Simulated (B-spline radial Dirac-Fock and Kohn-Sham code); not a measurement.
Dipole and non-dipole photoemission parameters of At 6p1/2

System: the At atom, [Xe] 4f14 5d10 6s2 6p5; threshold 11.51 eV (orbital energy of the model). Calculated with a B-spline atomic structure program, using Dirac-Hartree-Slater photoionisation with a Latter tail; cross sections with all multipoles, angular parameters from the dipole term and its interference with E2.

For linearly polarised light dσ/dΩ = σ/(4π) [1 + β P₂(cos θ) + (δ + γ cos²θ) sin θ cos φ], with θ from the polarisation vector and φ the angle between the beam and the projection of the electron momentum on the plane normal to the polarisation.

```tsv
hν (eV)	σ (kb)	β	γ	δ
58.1	349	1.695	0.187	-0.010
60	318	1.671	0.200	-0.010
84.6	117	1.330	0.301	-0.013
89.1	101	1.266	0.309	-0.012
100	72.4	1.112	0.319	-0.011
104	64.8	1.057	0.319	-0.010
122	41.4	0.814	0.299	-0.005
150	23.8	0.479	0.226	0.006
164	19.0	0.340	0.181	0.012
180	?	?	?	?
325	4.96	0.117	-0.012	0.046
368	4.18	0.254	0.037	0.045
378	4.04	0.287	0.051	0.044
383	3.97	0.304	0.058	0.044
400	3.76	0.361	0.082	0.043
561	2.54	0.813	0.299	0.027
607	2.33	0.909	0.345	0.023
800	1.71	1.196	0.455	0.011
985	1.34	1.360	0.479	0.003
1000	1.32	1.371	0.479	0.003
1150	1.11	1.457	0.465	0.000
1253.6	1.00	1.502	0.447	-0.002
1270	0.987	1.509	0.444	-0.002
1400	0.872	1.552	0.414	-0.004
2000	0.540	1.663	0.257	-0.007
2200	0.471	1.682	0.210	-0.007
3800	0.202	1.728	0.004	-0.008
5414.7	0.109	1.715	0.013	-0.008
6400	0.0803	1.700	0.072	-0.008
10700	0.0288	1.625	0.486	-0.002
```

Problem. Give the values at 180 eV.

Solution. σ = 15.2 kb, β = 0.211, γ = 0.130, δ = 0.018.
